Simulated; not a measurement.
Reactions of CH5BSeSi (`[SeH][SiH]1BC1`).

Gas-phase electronic energies from the program, PBE0-D4/def2-TZVP geometries. CBS: MP2 limit from def2 TZ/QZ plus the TZ coupled-cluster correction, frozen cores. This one scheme is used for every species, atoms too. DFT in def2-TZVPP. B3LYP here is the variant with VWN-RPA as its local correlation; programs differ in this. Open shells (•) are unrestricted, without spin–orbit coupling. Spin–orbit coupling would lower the free atoms: a little for B, C, Si; clearly for Se. def2 core potentials past Kr. For I, Se outer-core shells are correlated without core-valence functions, so the limit isn't a true one: a few kJ/mol of doubt a bond, and 10 to 20 or more in all where bonds break to atoms. Scalar relativity is left out up to krypton. Each species was taken in one conformer, which may not be the lowest.

```json
{"reaction": "`[SeH][SiH]1BC1` + H₂Se → `[SeH][SeH]` + `B1C[SiH2]1`", "CCSD(T)/CBS(def2) (kJ/mol)": "?"}
{"reaction": "`[SeH][SiH]1BC1` → `BC1[SiH2][Se]1`", "CCSD(T)/CBS(def2) (kJ/mol)": "?"}
{"reaction": "`[SeH][SiH]1BC1` + PH₃ → `B1C[SiH2]1` + `P[SeH]`", "CCSD(T)/CBS(def2) (kJ/mol)": "58"}
{"reaction": "`[SeH][SiH]1BC1` + `N=C(O)[SiH3]` → `N=C(O)[SiH2][SeH]` + `B1C[SiH2]1`", "CCSD(T)/CBS(def2) (kJ/mol)": "25"}
{"reaction": "`[SeH][SiH]1BC1` → B• + C• + 5 H• + Se• + Si•", "CCSD(T)/CBS(def2) (kJ/mol)": "2955"}
{"reaction": "`[SeH][SiH]1BC1` + `F[SiH2]F` → `F[SiH2][SeH]` + `F[SiH]1BC1`", "CCSD(T)/CBS(def2) (kJ/mol)": "41"}
{"reaction": "`[SeH][SiH]1BC1` + H₂O → `O[SiH]1BC1` + H₂Se", "CCSD(T)/CBS(def2) (kJ/mol)": "-4"}
{"reaction": "`[SeH][SiH]1BC1` + H–F → `F[SiH]1BC1` + H₂Se", "CCSD(T)/CBS(def2) (kJ/mol)": "-41"}
{"reaction": "`[SeH][SiH]1BC1` + HI → `I[SiH]1BC1` + H₂Se", "CCSD(T)/CBS(def2) (kJ/mol)": "-24"}
{"reaction": "`[SeH][SiH]1BC1` + `[CH3][Zn][F]` → `[F][Zn][CH2][SeH]` + `B1C[SiH2]1`", "CCSD(T)/CBS(def2) (kJ/mol)": "?"}
```

**Question.** Fill in the missing values. (An estimate is asked.)

**Answer.** The program gave: `[SeH][SiH]1BC1` + H₂Se → `[SeH][SeH]` + `B1C[SiH2]1`: +75.6 kJ/mol; `[SeH][SiH]1BC1` → `BC1[SiH2][Se]1`: -68.6 kJ/mol; `[SeH][SiH]1BC1` + `[CH3][Zn][F]` → `[F][Zn][CH2][SeH]` + `B1C[SiH2]1`: +127.9 kJ/mol.

Largest T1 diagnostic: 0.016, for `[CH3][Zn][F]`.

Wall times of runs on species here (2 to 10 atoms): PBE0-D4/def2-TZVPP single point (19 runs), 0.15 to 4.3 s each; PBE0-D4/def2-TZVP relaxation (19 runs), 0.76 to 83 s each; CCSD(T)/def2-TZVPP single point (17 runs), 0.25 s to 4.8 min each; PBE0-D4/def2-TZVP vibrational analysis (17 runs), 0.8 s to 3.1 min each. They ran on 2 to 4 threads of various AMD EPYC, Arm Neoverse and Intel Xeon processors (where recorded). Some hosts were shared with other jobs. The program was a development build.
